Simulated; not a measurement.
Values are calculated unless marked as measured or tabulated.
Species: Eu I. Configuration: [Kr] 4d10 4f7 5s2 5p5 6s2 5d1 (not the ground configuration).

Code: a radial shooting solver on a logarithmic mesh with Libxc functionals. Model: non-relativistic Kohn-Sham, PBE, spin-unpolarised, spherical densities, point nucleus; relativity is left out, which matters for an element this heavy.

Energy parts (eV):
part                      energy
total                 -283688.22
kinetic                283601.77
electron-nucleus      -673019.52
Hartree                112062.59
exchange-correlation    -6333.07

Orbitals (lengths in bohr, moments of r in powers of bohr):
orbital  occ.  eigenvalue (eV)   <1/r>
1s          2        -45549.46   62.46
2s          2        -7224.430   14.50
2p          6        -6867.109   14.53
3s          2        -1584.195   5.457
3p          6        -1425.911   5.395
3d         10        -1131.070   5.292
4s          2        -310.2936   2.320
4p          6        -248.9034   2.226
4d         10        -139.8180   2.017
4f          7          -8.7356   1.477
5s          2         -41.4280  0.8946
5p          5         -25.1095  0.7872
5d          1          -3.2123  0.4778
6s          2          -3.7418  0.2897

The highest occupied level is 5d at -3.212 eV. Virial ratio -V/T = 2.00030. Summed over all electrons, <r^2> = 88.95 bohr^2, which gives a Langevin (diamagnetic) susceptibility term of -70.5 x 10^-6 cm^3/mol. The electron density at the nucleus is 1.779e+05 e/bohr^3. The density falls to 0.001 e/bohr^3 at r = 5.39 bohr.

Run on one thread of a shared host, so times are rough (Arm Neoverse N1): 0.17 s of CPU time, 0.17 s wall, 14 iterations on 2728 mesh points.
